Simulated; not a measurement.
Charge is removed step by step from the 6s up level of the promethium ion Pm+, starting from [Xe] 4f5 6s(up 1, down 0). Code: a radial shooting solver on a logarithmic mesh with Libxc functionals. Model: non-relativistic Kohn-Sham, BLYP, spin-polarised, spherical densities, point nucleus; open shells are filled with parallel spins first (spin-orbit coupling, left out, can overturn this in heavy ions); relativity is left out, which matters for an element this heavy. At the starting occupation the eigenvalue is -8.139 eV. Estimate the energy to remove one whole electron from this level, the eigenvalue at the end, and how far E(n) bends from a straight line.

Answer. Delta-SCF 10.626 eV; final eigenvalue -13.138 eV; the deviation from the straight line is -0.626 eV at 0.5 electron removed, the largest on the grid computed. Slater's transition state (half an electron removed) gives 10.617 eV. Integrating minus the eigenvalue over the occupation (Janak's theorem) gives 10.625 eV. The mean slope of the eigenvalue, de/dn, is 5.00 eV per electron. Ionisation energy of Pm+ in the NIST Atomic Spectra Database: 10.94 eV (semi-empirical).

Cost: 11 timed runs behind this took 0.28 to 0.31 s of wall time each (median 0.31 s), on one thread (processor not recorded).
